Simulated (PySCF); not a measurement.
Precursor series Zn N(CH3)2-H. Isolated molecules, 0 K electronic values unless said otherwise. One relaxed conformer stands for each flexible species; it need not be the lowest.

The charge on the central atom (Mulliken) from two functionals at the same geometries (PBE-D3(BJ)/def2-SVP), both in PySCF: PBE-D3(BJ)/def2-TZVP and B3LYP-D3(BJ)/def2-TZVP. B3LYP has the VWN-RPA correlation part, as in Gaussian. 

```
species                                  PBE-D3(BJ)/def2-TZVP (e)
---------------------------------------  ------------------------
0 of 2 N(CH3)2 replaced by H                                 0.04
1 of 2 N(CH3)2 replaced by H                                 0.04
2 of 2 N(CH3)2 replaced by H ([Zn(H)2])                      0.06
```

What does B3LYP-D3(BJ)/def2-TZVP give for each?


- 0 of 2 N(CH3)2 replaced by H: 0.17
- 1 of 2 N(CH3)2 replaced by H: 0.15
- 2 of 2 N(CH3)2 replaced by H ([Zn(H)2]): 0.14
Over these rows, drawn at random from the members with no instability flagged (it was tested for open shells, ions and some series alone), PBE minus B3LYP-D3(BJ): mean -0.11 e, from -0.13 e to -0.08 e.
